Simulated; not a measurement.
The gradient vanishes at this geometry of SnH3 (point group D3h).

```xyz
4

Sn     0.0000     0.0000     0.0000
H      1.6644     0.0000     0.0000
H     -0.8322     1.4414     0.0000
H     -0.8322    -1.4414     0.0000
```
Charge 0, spin multiplicity 2.

Q: A frequency calculation with frozen-core MP2/def2-TZVP with def2 ECPs, unrestricted follows. What does it show?

A: First-order saddle, 646i cm⁻¹. Modes (cm⁻¹): 646i, 691, 691, 2113, 2133, 2133. The lowest imaginary mode moves mainly H2, H3, H4. Stepping along it and relaxing lowers the energy by 6.08 kcal/mol: the bonds are kept, in a shape that is pyramidal, angles summing to 331° (that point against this one: sorted bond angles differing by up to 10°), and the point group is then C3v (minimum). At the final point <S²> of the reference = 0.75. Spin–orbit coupling is left out, which matters for heavy atoms.
